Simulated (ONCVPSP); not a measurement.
# How hard is this technetium (Tc) ONCV potential?

technetium, optimised norm-conserving Vanderbilt (ONCV), made with ONCVPSP 4.0.1 (LDA (Perdew-Wang 92), scalar-relativistic). Core [Ar] 3d10, reference 4s2 4p6 4d5 5s1.5 (charge +0.5). Waves: 4s+5s: rc 1.45 bohr, ncon 4, nbas 7, qcut 8.8 1/bohr, 2 projectors; 4p: rc 1.50 bohr, ncon 5, nbas 9, qcut 8.7 1/bohr, 2 projectors, debl 2.7 Ha; 4d: rc 1.75 bohr, ncon 4, nbas 8, qcut 10.7 1/bohr, 2 projectors, debl 3.1 Ha. Local part: polynomial inside 1.25 bohr (lpopt 5, dvloc0 6 Ha). Core correction: Teter function, fcfact 4.75, rcfact 1.7.

**Question.** For each optimised wave give the share of its norm inside rc, the residual kinetic energy above qcut (Ha) and the cutoffs (Ha) for errors of 10, 1, 0.1 and 0.01 mHa per electron.

**Answer.**

| wave | norm inside rc | residual KE | 10 mHa | 1 mHa | 0.1 mHa | 0.01 mHa |
| --- | --- | --- | --- | --- | --- | --- |
| 4s | 0.865 | 1.4e-06 | 21.8 | 27.6 | 32.1 | 35.7 |
| 5s | 0.045 | 8.9e-07 | 17.2 | 24.6 | 30.4 | 34.7 |
| 4p | 0.804 | 3.4e-05 | 20.2 | 28.9 | 34.8 | 79.8 |
| p projector 2 | 0.049 | 1.5e-05 | 9.4 | 25.5 | 32.9 | 39.6 |
| 4d | 0.606 | 4.7e-09 | 18.5 | 25.7 | 32.5 | 38.4 |
| d projector 2 | 0.120 | 2.6e-09 | 20.1 | 27.2 | 34.1 | 40.3 |

The occupied waves need 29 Ha and 35 Ha for 1 and 0.1 mHa.

Time and hardware: the ONCVPSP run behind this needed 4.3 s (wall time) on one thread (processor not recorded).
